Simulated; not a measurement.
Removing an electron: Ce(SMe)3 (C3H9CeS3). The state is a doublet with charge 0. Geometry: PBE-D4/def2-SVP. Gas phase; energy differences of separate SCF runs; the oxidised species is a singlet (the triplet lies 0.02 eV higher at PBE0-D4/def2-TZVP).

```xyz
16

Ce    0.653    0.044    0.973
S     2.608    1.209   -0.386
C     1.220    1.603   -1.519
H     0.230    1.134   -1.239
H     1.424    1.222   -2.539
H     1.046    2.695   -1.566
S    -0.685    1.597    2.615
C    -1.873    0.205    2.761
H    -1.574   -0.709    2.175
H    -2.871    0.499    2.380
H    -1.969   -0.111    3.819
S    -0.937   -1.539   -0.426
C     0.456   -1.902   -1.572
H     1.405   -1.374   -1.296
H     0.198   -1.584   -2.601
H     0.670   -2.989   -1.579
```

In the def2 sets Ce takes a core potential; there is no spin–orbit coupling. Correlated methods freeze 22 core orbitals; core or outer-core shells of Ce are correlated, in sets that lack core-valence functions. With an open 4f shell the SCF may have ended on a state above the lowest. No other spin state of charge 0 was run.

```json
{"level": "PBE-D4/def2-TZVP", "−HOMO (eV)": "3.78", "vertical IE (eV)": "6.77", "−LUMO (eV)": "3.26", "HOMO–LUMO gap (eV)": "0.53", "remarks": "restricted singlet, untested (+1 singlet)"}
{"level": "B2PLYP/def2-TZVP", "−HOMO (eV)": "–", "vertical IE (eV)": "7.13", "−LUMO (eV)": "–", "HOMO–LUMO gap (eV)": "–", "remarks": "restricted singlet, untested (+1 singlet)"}
```

Task: Estimate the rows for PBE0-D4/def2-TZVP.

Result: 
| level | −HOMO (eV) | vertical IE (eV) | −LUMO (eV) | HOMO–LUMO gap (eV) | remarks |
| --- | --- | --- | --- | --- | --- |
| PBE0-D4/def2-TZVP | 6.42 | 8.02 | 1.86 | 4.56 | restricted singlet, untested (+1 singlet) |

  HOMO and LUMO are the levels of the spin that leaves or enters (xTB has no such levels and no spin-polarisation term). Other spin states of the ions may lie lower, which would lower the ionisation energy or raise the affinity.

Time and hardware: 6 timed runs behind this (inputs of 16 atoms) took 11 s to 4.3 min of wall time each (median 60 s), on 4 threads of Arm Neoverse V2. Of these: PBE-D4/def2-TZVP single point (2 runs), 11 to 90 s each; PBE0-D4/def2-TZVP single point (2 runs), 25 s to 4.3 min each. Launch command: `dft run in.yaml --threads 4 --pin off --events-out ev --progress --plain --max-ram 6963MiB`. The times give a sense of scale, and aren't a controlled comparison. The hosts were shared with other jobs. The program was a development build.
